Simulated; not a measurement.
Start from `C[CH](C)[Ga]([OH])[CH](C)C` and change one atom or group to get `C[CH](C)[Ga]([OH])[SH]`.

PBE0-D4/def2-TZVP geometries, multiplicity 1. Each molecule was computed in one conformer, which needn't be the lowest.

Scalar relativity is left out up to krypton.

| property | `C[CH](C)[Ga]([OH])[CH](C)C` |
| --- | --- |
| HOMO energy (B3LYP/def2-TZVPP) / eV | -6.55 |
| size of the dipole moment (ωB97M-V/def2-TZVPP) / D | 1.93 |
| LUMO energy (B3LYP/def2-TZVPP) / eV | -0.66 |
| HOMO–LUMO gap (ωB97M-V/def2-TZVPP) / eV | 10.10 |
| HOMO–LUMO gap (PBE/def2-TZVPP) / eV | 4.41 |
| LUMO energy (PBE0/def2-TZVPP) / eV | -0.37 |

Problem. Give the same properties after the change, and the shifts. (An estimate is asked.)

Solution. Computed: 
| property | `C[CH](C)[Ga]([OH])[SH]` | shift |
| --- | --- | --- |
| HOMO energy (B3LYP/def2-TZVPP) / eV | -7.14 | -0.59 |
| size of the dipole moment (ωB97M-V/def2-TZVPP) / D | 2.70 | 0.77 |
| LUMO energy (B3LYP/def2-TZVPP) / eV | -0.70 | -0.04 |
| HOMO–LUMO gap (ωB97M-V/def2-TZVPP) / eV | 10.82 | 0.72 |
| HOMO–LUMO gap (PBE/def2-TZVPP) / eV | 4.95 | 0.54 |
| LUMO energy (PBE0/def2-TZVPP) / eV | -0.44 | -0.07 |

With PBE0 the HOMO falls by 0.67 eV and the LUMO falls by 0.07 eV, so the gap widens by about 0.60 eV. PBE moves the HOMO by -0.58 eV and ωB97M-V by -0.73 eV. Dipoles are sizes alone; their direction can turn.

B3LYP here is the variant with VWN-RPA as its local correlation; programs differ in this.

Positive LUMOs are unbound, so they and the gaps depend on the basis.

Wall times of runs on species here (15 to 23 atoms): B97M-V/def2-TZVPP single point, 6.5 s on one NVIDIA H100 GPU, with 4 threads; PBE0-D4/def2-TZVP relaxation (2 runs), 61 to 91 s each on one NVIDIA H100 GPU, with 2 to 4 threads. The processor was AMD EPYC 7R13. The hosts and some GPUs were shared, so the times are rough. The program was a development build.
